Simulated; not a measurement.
Values are calculated unless marked as measured or tabulated.
Ho IV, 64 electrons, occupied as [Xe] 4f10 (the NIST ground configuration). Code: a radial shooting solver on a logarithmic mesh with Libxc functionals. Model: scalar-relativistic Kohn-Sham, PBE, spin-polarised, spherical densities, point nucleus; open shells are filled with parallel spins first (spin-orbit coupling, left out, can overturn this in heavy ions).

X-ray form factor f0, the Fourier transform of the density (f0(0) = 64):

| sin(theta)/lambda (1/angstrom) | f0 (electrons) |
|---|---|
| 0.05 | 63.387 |
| 0.1 | 61.644 |
| 0.15 | 59.023 |
| 0.2 | 55.855 |
| 0.25 | 52.460 |
| 0.3 | 49.086 |
| 0.4 | 42.951 |
| 0.5 | 37.850 |
| 0.6 | 33.618 |
| 0.8 | 26.959 |
| 1 | 22.175 |
| 1.25 | 18.296 |
| 1.5 | 15.856 |
| 2 | 12.339 |

The calculation behind this took 0.27 s (wall time) on one thread (processor not recorded).
